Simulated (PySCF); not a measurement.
PySCF input file for Se(Cl)(OMe) (CH3ClOSe), SMILES CO[Se]Cl, PBE/def2-TZVP. Coordinates come from a PBE0-D3(BJ)/def2-SVP optimisation. Other conformers were not sampled.

```python
import numpy as np
from pyscf import gto, scf, dft, lo
from pyscf.data import radii
from pyscf.prop.polarizability import rks as pol

mol = gto.M(
    atom='''
    Se   -0.01182915   -0.29064174    0.69052192
    Cl   -1.25494180    1.25325630   -0.25258502
    O     1.38588014   -0.31854884   -0.40249663
    C     1.19374030   -0.93469007   -1.66146277
    H     0.48862084   -0.35470929   -2.27972050
    H     2.17725690   -0.94445157   -2.15290013
    H     0.82084095   -1.96784616   -1.56242972
    ''',
    basis='def2-TZVP',
    charge=0,
    spin=0,
    max_memory=1600,
    verbose=4,
)
mf = dft.RKS(mol, xc='pbe').density_fit(auxbasis='def2-universal-jkfit')
mf.grids.level = 3
mf.conv_tol = 1e-10
mf.max_cycle = 100
mf.kernel()
mf.analyze()

# [left out here: the lines that compute and print the populations, bond orders and multipoles]
```

Log of the run:

```
[...]
MO #52  energy= 0.325248407094756  occ= 0
MO #53  energy= 0.333562870522414  occ= 0
MO #54  energy= 0.350669270520343  occ= 0
MO #55  energy= 0.379995288644699  occ= 0
MO #56  energy= 0.382190248531604  occ= 0
MO #57  energy= 0.392475325404567  occ= 0
MO #58  energy= 0.409310702494569  occ= 0
MO #59  energy= 0.419410589120302  occ= 0
MO #60  energy= 0.432711672364455  occ= 0
MO #61  energy= 0.485328274683318  occ= 0
MO #62  energy= 0.505748725890851  occ= 0
MO #63  energy= 0.515877667970158  occ= 0
MO #64  energy= 0.537801352811563  occ= 0
MO #65  energy= 0.567086873095267  occ= 0
MO #66  energy= 0.594560818509343  occ= 0
MO #67  energy= 0.659334365906315  occ= 0
MO #68  energy= 0.699606870575649  occ= 0
MO #69  energy= 0.737993430011437  occ= 0
MO #70  energy= 0.802375498103572  occ= 0
MO #71  energy= 0.877834053044356  occ= 0
MO #72  energy= 0.889956859321402  occ= 0
MO #73  energy= 0.927602387226584  occ= 0
MO #74  energy= 0.958899696631154  occ= 0
MO #75  energy= 1.05377692289576   occ= 0
MO #76  energy= 1.06993499162141   occ= 0
MO #77  energy= 1.0923796102782    occ= 0
MO #78  energy= 1.106443748708     occ= 0
MO #79  energy= 1.11797842725864   occ= 0
MO #80  energy= 1.20026913760206   occ= 0
MO #81  energy= 1.21402846834847   occ= 0
MO #82  energy= 1.24866409401969   occ= 0
MO #83  energy= 1.29803138999801   occ= 0
MO #84  energy= 1.30684136175402   occ= 0
MO #85  energy= 1.32961692162646   occ= 0
MO #86  energy= 1.33783494660028   occ= 0
MO #87  energy= 1.3595465414498    occ= 0
MO #88  energy= 1.40511093684104   occ= 0
MO #89  energy= 1.42760790553358   occ= 0
MO #90  energy= 1.46160469742603   occ= 0
MO #91  energy= 1.49713614374341   occ= 0
MO #92  energy= 1.52220991014349   occ= 0
MO #93  energy= 1.59502407593705   occ= 0
MO #94  energy= 1.64807571650255   occ= 0
MO #95  energy= 1.66975641630566   occ= 0
MO #96  energy= 1.67367409308819   occ= 0
MO #97  energy= 1.71191163279444   occ= 0
MO #98  energy= 1.73249706063771   occ= 0
MO #99  energy= 1.76021515121782   occ= 0
MO #100 energy= 1.77115734902292   occ= 0
MO #101 energy= 1.78037803576187   occ= 0
MO #102 energy= 1.81443998423032   occ= 0
MO #103 energy= 1.85274467999549   occ= 0
MO #104 energy= 1.91589841804419   occ= 0
MO #105 energy= 1.98635672152021   occ= 0
MO #106 energy= 1.99687521815621   occ= 0
MO #107 energy= 2.00279018576985   occ= 0
MO #108 energy= 2.02066282408388   occ= 0
MO #109 energy= 2.04040342560611   occ= 0
MO #110 energy= 2.0597263912756    occ= 0
MO #111 energy= 2.09043216694087   occ= 0
MO #112 energy= 2.12940426982422   occ= 0
MO #113 energy= 2.14414597034321   occ= 0
MO #114 energy= 2.16082110525012   occ= 0
MO #115 energy= 2.18185141541689   occ= 0
MO #116 energy= 2.19763690343326   occ= 0
MO #117 energy= 2.23379786743597   occ= 0
MO #118 energy= 2.2609050712437    occ= 0
MO #119 energy= 2.28052807834075   occ= 0
MO #120 energy= 2.32317401235751   occ= 0
MO #121 energy= 2.43939880004167   occ= 0
MO #122 energy= 2.4452681658624    occ= 0
MO #123 energy= 2.54671690258582   occ= 0
MO #124 energy= 2.655317532966     occ= 0
MO #125 energy= 2.7205885149636    occ= 0
MO #126 energy= 2.83330762128302   occ= 0
MO #127 energy= 2.85852435192014   occ= 0
MO #128 energy= 2.92896961460437   occ= 0
MO #129 energy= 2.97660859242579   occ= 0
MO #130 energy= 3.09161744410864   occ= 0
MO #131 energy= 3.16232811996603   occ= 0
MO #132 energy= 3.21234985392475   occ= 0
MO #133 energy= 3.27897006122978   occ= 0
MO #134 energy= 3.28203520216245   occ= 0
MO #135 energy= 3.37100313606225   occ= 0
MO #136 energy= 3.40900641032423   occ= 0
MO #137 energy= 3.4307027981086    occ= 0
MO #138 energy= 3.44471582536751   occ= 0
MO #139 energy= 3.48245033517542   occ= 0
MO #140 energy= 3.49555673721515   occ= 0
MO #141 energy= 3.58641331705761   occ= 0
MO #142 energy= 3.96343574582694   occ= 0
MO #143 energy= 4.02762324972148   occ= 0
MO #144 energy= 4.08906753939931   occ= 0
MO #145 energy= 4.24132741155775   occ= 0
MO #146 energy= 4.34661345406429   occ= 0
MO #147 energy= 5.04951292712262   occ= 0
MO #148 energy= 5.05836002490315   occ= 0
MO #149 energy= 5.23145166903601   occ= 0
MO #150 energy= 5.24930349086963   occ= 0
MO #151 energy= 5.57154308487055   occ= 0
MO #152 energy= 5.677017829197     occ= 0
MO #153 energy= 5.74437339200752   occ= 0
MO #154 energy= 6.30147863791832   occ= 0
MO #155 energy= 6.32704665738116   occ= 0
MO #156 energy= 6.54311766003428   occ= 0
MO #157 energy= 6.55655124939975   occ= 0
MO #158 energy= 6.82153028947859   occ= 0
MO #159 energy= 7.03575590336665   occ= 0
MO #160 energy= 10.5049666713508   occ= 0
MO #161 energy= 10.5227032040525   occ= 0
MO #162 energy= 10.7994159397557   occ= 0
MO #163 energy= 21.9902369093608   occ= 0
MO #164 energy= 24.4033946440359   occ= 0
MO #165 energy= 43.2524771650679   occ= 0
 ** Mulliken pop on meta-lowdin orthogonal AOs  **
 ** Mulliken pop  **
pop of  0 Se 1s           1.99997
pop of  0 Se 2s           1.99959
pop of  0 Se 3s           1.99862
pop of  0 Se 4s           1.85732
pop of  0 Se 5s           0.00501
pop of  0 Se 6s           0.00158
pop of  0 Se 2px          1.99998
pop of  0 Se 2py          1.99998
pop of  0 Se 2pz          1.99998
pop of  0 Se 3px          1.99972
pop of  0 Se 3py          1.99976
pop of  0 Se 3pz          1.99975
pop of  0 Se 4px          0.95984
pop of  0 Se 4py          1.40146
pop of  0 Se 4pz          1.24789
pop of  0 Se 5px          0.01151
pop of  0 Se 5py          0.00704
pop of  0 Se 5pz          0.00445
pop of  0 Se 6px          0.00158
pop of  0 Se 6py          0.00030
pop of  0 Se 6pz          0.00071
pop of  0 Se 3dxy         1.99981
pop of  0 Se 3dyz         1.99981
pop of  0 Se 3dz^2        1.99981
pop of  0 Se 3dxz         1.99978
pop of  0 Se 3dx2-y2      1.99980
pop of  0 Se 4dxy         0.01110
pop of  0 Se 4dyz         0.00633
pop of  0 Se 4dz^2        0.00733
pop of  0 Se 4dxz         0.00688
pop of  0 Se 4dx2-y2      0.00733
pop of  0 Se 5dxy         0.00027
pop of  0 Se 5dyz         0.00012
pop of  0 Se 5dz^2        0.00041
pop of  0 Se 5dxz         0.00039
pop of  0 Se 5dx2-y2      0.00033
pop of  0 Se 6dxy         0.00003
pop of  0 Se 6dyz         0.00003
pop of  0 Se 6dz^2        0.00003
pop of  0 Se 6dxz         0.00006
pop of  0 Se 6dx2-y2      0.00003
pop of  0 Se 4f-3         0.00087
pop of  0 Se 4f-2         0.00111
pop of  0 Se 4f-1         0.00039
pop of  0 Se 4f+0         0.00043
pop of  0 Se 4f+1         0.00075
pop of  0 Se 4f+2         0.00049
pop of  0 Se 4f+3         0.00075
pop of  1 Cl 1s           1.99999
pop of  1 Cl 2s           1.99964
pop of  1 Cl 3s           1.93035
pop of  1 Cl 4s           0.00170
pop of  1 Cl 5s           0.00021
pop of  1 Cl 2px          1.99988
pop of  1 Cl 2py          1.99988
pop of  1 Cl 2pz          1.99989
pop of  1 Cl 3px          1.75558
pop of  1 Cl 3py          1.67251
pop of  1 Cl 3pz          1.83524
pop of  1 Cl 4px          0.00190
pop of  1 Cl 4py          0.00212
pop of  1 Cl 4pz          0.00154
pop of  1 Cl 5px          0.00018
pop of  1 Cl 5py          0.00023
pop of  1 Cl 5pz          0.00016
pop of  1 Cl 6px          0.00012
pop of  1 Cl 6py          0.00011
pop of  1 Cl 6pz          0.00012
pop of  1 Cl 3dxy         0.00537
pop of  1 Cl 3dyz         0.00370
pop of  1 Cl 3dz^2        0.00263
pop of  1 Cl 3dxz         0.00343
pop of  1 Cl 3dx2-y2      0.00479
pop of  1 Cl 4dxy         0.00023
pop of  1 Cl 4dyz         0.00020
pop of  1 Cl 4dz^2        0.00015
pop of  1 Cl 4dxz         0.00011
pop of  1 Cl 4dx2-y2      0.00018
pop of  1 Cl 4f-3         0.00026
pop of  1 Cl 4f-2         0.00042
pop of  1 Cl 4f-1         0.00018
pop of  1 Cl 4f+0         0.00016
pop of  1 Cl 4f+1         0.00010
pop of  1 Cl 4f+2         0.00015
pop of  1 Cl 4f+3         0.00033
pop of  2 O 1s            1.99993
pop of  2 O 2s            1.70339
pop of  2 O 3s            0.00459
pop of  2 O 4s            0.00086
pop of  2 O 5s            0.00007
pop of  2 O 2px           1.57035
pop of  2 O 2py           1.77135
pop of  2 O 2pz           1.38062
pop of  2 O 3px           0.00329
pop of  2 O 3py           0.00526
pop of  2 O 3pz           0.00380
pop of  2 O 4px           0.00060
pop of  2 O 4py           0.00021
pop of  2 O 4pz           0.00022
pop of  2 O 3dxy          0.00230
pop of  2 O 3dyz          0.00159
pop of  2 O 3dz^2         0.00136
pop of  2 O 3dxz          0.00282
pop of  2 O 3dx2-y2       0.00307
pop of  2 O 4dxy          0.00024
pop of  2 O 4dyz          0.00011
pop of  2 O 4dz^2         0.00007
pop of  2 O 4dxz          0.00027
pop of  2 O 4dx2-y2       0.00033
pop of  2 O 4f-3          0.00003
pop of  2 O 4f-2          0.00009
pop of  2 O 4f-1          0.00022
pop of  2 O 4f+0          0.00016
pop of  2 O 4f+1          0.00014
pop of  2 O 4f+2          0.00019
pop of  2 O 4f+3          0.00005
pop of  3 C 1s            1.99985
pop of  3 C 2s            1.03162
pop of  3 C 3s            0.00416
pop of  3 C 4s            0.00136
pop of  3 C 5s            0.00009
pop of  3 C 2px           1.15286
pop of  3 C 2py           1.08012
pop of  3 C 2pz           0.84889
pop of  3 C 3px           0.00361
pop of  3 C 3py           0.00459
pop of  3 C 3pz           0.00618
pop of  3 C 4px           0.00042
pop of  3 C 4py           0.00033
pop of  3 C 4pz           0.00061
pop of  3 C 3dxy          0.00122
pop of  3 C 3dyz          0.00229
pop of  3 C 3dz^2         0.00243
pop of  3 C 3dxz          0.00202
pop of  3 C 3dx2-y2       0.00127
pop of  3 C 4dxy          0.00017
pop of  3 C 4dyz          0.00006
pop of  3 C 4dz^2         0.00006
pop of  3 C 4dxz          0.00027
pop of  3 C 4dx2-y2       0.00015
pop of  3 C 4f-3          0.00017
pop of  3 C 4f-2          0.00026
pop of  3 C 4f-1          0.00056
pop of  3 C 4f+0          0.00031
pop of  3 C 4f+1          0.00007
pop of  3 C 4f+2          0.00038
pop of  3 C 4f+3          0.00054
pop of  4 H 1s            0.87149
pop of  4 H 2s            0.00486
pop of  4 H 3s            0.00289
pop of  4 H 2px           0.00037
pop of  4 H 2py           0.00033
pop of  4 H 2pz           0.00033
pop of  5 H 1s            0.85484
pop of  5 H 2s            0.00534
pop of  5 H 3s            0.00281
pop of  5 H 2px           0.00058
pop of  5 H 2py           0.00007
pop of  5 H 2pz           0.00021
pop of  6 H 1s            0.87841
pop of  6 H 2s            0.00485
pop of  6 H 3s            0.00281
pop of  6 H 2px           0.00017
pop of  6 H 2py           0.00068
pop of  6 H 2pz           0.00018
 [note: PySCF takes these on meta-Lowdin orbitals]
 ** Mulliken atomic charges  **
charge of    0Se =      0.45948
charge of    1Cl =     -0.22375
charge of    2O =     -0.45759
charge of    3C =     -0.14693
charge of    4H =      0.11973
charge of    5H =      0.13615
charge of    6H =      0.11291
Dipole moment(X, Y, Z, Debye):  0.48019, -1.59814, -0.75733
Mulliken charges [ 0.2728 -0.199  -0.2602 -0.207   0.1355  0.1354  0.1225] spin [0. 0. 0. 0. 0. 0. 0.]
lowdin charges [ 1.561e-01 -1.000e-04 -6.290e-02 -4.181e-01  1.056e-01  1.173e-01
  1.022e-01] spin [0. 0. 0. 0. 0. 0. 0.]
meta_lowdin charges [ 0.4595 -0.2238 -0.4576 -0.1469  0.1197  0.1362  0.1129] spin [0. 0. 0. 0. 0. 0. 0.]
IAO charges [ 0.48   -0.2311 -0.4762 -0.2275  0.1477  0.1665  0.1407] spin [0. 0. 0. 0. 0. 0. 0.]
bond order Se1-Cl2: Mayer 1.062, Wiberg (Lowdin) 1.637
bond order Se1-O3: Mayer 1.085, Wiberg (Lowdin) 1.602
bond order Cl2-O3: Mayer 0.073, Wiberg (Lowdin) 0.118
bond order Se1-C4: Mayer 0.038, Wiberg (Lowdin) 0.247
bond order O3-C4: Mayer 0.964, Wiberg (Lowdin) 1.562
bond order C4-H5: Mayer 0.961, Wiberg (Lowdin) 0.938
bond order C4-H6: Mayer 0.953, Wiberg (Lowdin) 0.928
bond order C4-H7: Mayer 0.963, Wiberg (Lowdin) 0.939
dipole / D [ 0.4802 -1.5981 -0.7573] traceless quadrupole (Buckingham) / D A [[-3.0418 -2.0464 -3.5885]
 [-2.0464 -1.1367  0.329 ]
 [-3.5885  0.329   4.1785]]
ESP charges [ 0.1349 -0.1167 -0.1958 -0.068   0.0658  0.1096  0.0701]
Isotropic polarizability 56.2022664428
Polarizability anisotropy 2.48094124051
```

The calculation finished and met its thresholds. The polarizability anisotropy that PySCF prints (in bohr³) is formed from the diagonal elements of the tensor alone, so it depends on the orientation of the axes. Here the off-diagonal elements are large (xy = −15.3, xz = −5.3 bohr³), and the true, rotationally invariant anisotropy is much larger than the printed value.
